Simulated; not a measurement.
Born–Oppenheimer molecular dynamics of FGeH7O2Si (12 atoms, charge 0, multiplicity 1). It starts at the highest image of a converged band. Of that band: A structure lower than the first end lies on the path between it and the top, so the climb from that side starts below the end, which may itself be a saddle point or a shallow side well. Neighbouring images differ by up to 2.8 eV, so the band resolves the path poorly. A vibrational analysis at the climbing image gives one clearly imaginary mode, 730i cm⁻¹: a first-order saddle point.

The calculation used RKS BHLYP/def2-SVP.

| Item | Value |
| --- | --- |
| ensemble | NVE (velocity Verlet) |
| time step | 0.5 fs |
| steps asked | 200 |
| starting velocities drawn for | 300 K |
| seed | 10078 |

First frame:

```xyz
12
Properties=species:S:1:pos:R:3
Ge -0.234 -0.062 0.012
O 0.107 0.332 1.889
H -0.620 0.472 2.510
F 1.187 0.128 -0.939
H -1.061 1.179 -0.262
O -1.301 -1.383 -0.365
H -0.886 -2.245 -0.326
Si 1.520 -2.269 1.144
H 1.012 -3.090 -0.006
H 2.978 -2.110 0.899
H 1.384 -3.199 2.308
H 0.640 -0.604 1.952
```

(1) What does the run give?

(2) What happens to the structure?

(3) How do temperature and energy run in time?

Results:

(1) The run went to its last step.

* steps done: 200
* time covered: 100 fs
* mean temperature over the second half: 1701 K
* spread of the potential energy over the second half: 27.0 meV per atom
* mean potential energy of the second half above the start: -151.1 meV per atom

The conserved energy stayed within 1.1 meV per atom of its start (net change -0.64 meV per atom), so the integration is sound. The kinetic energy rose, since the run started high on the potential surface and went downhill. It ends in pieces (FGeH3O2 + H4Si), so much of that is their flight and rotation, not heat. A run of 0.1 ps of so small a system gives no equilibrium averages. The orbitals stay closed-shell, which can raise the energy where a bond breaks towards radicals; this wasn't checked here.

(2) Between its relaxed ends the band would form Ge1–Si8, O2–H12 and break Ge1–O2, Si8–H12. These pairs go: Ge1–Si8 3.04 → 4.94 Å, O2–H12 1.08 → 4.38 Å, Ge1–O2 1.95 → 1.77 Å, Si8–H12 2.05 → 1.36 Å. In the last frame they stand as before the step (other bonds may differ from the relaxed reactants and products). These pairs come and go: their bonding changes 10 times, last at 96 of 100 fs, so the outcome isn't settled. It ends as FGeH3O2 + H4Si. Pairs count as bonded within 1.25 times the sum of covalent radii (0.12 Å more for H–H). Another seed would give other details.

(3) 
```tsv
time (fs)	T (K)	potential energy less start (eV)	conserved less start (meV/atom)
0	300	0.000	0.00
8	164	0.177	0.03
16	214	0.112	0.03
24	1083	-1.021	-0.76
32	743	-0.571	0.18
40	941	-0.822	0.64
48	1163	-1.114	0.13
56	1507	-1.561	-0.04
64	1474	-1.516	0.11
72	1839	-1.995	-0.50
80	1517	-1.572	0.08
88	1919	-2.100	-0.63
96	1479	-1.523	0.07
```

Run time: 3 min on 4 threads of AMD EPYC 9R45 96-Core Processor (Zen 5), with other jobs on the host, peak memory 0.36 GiB.
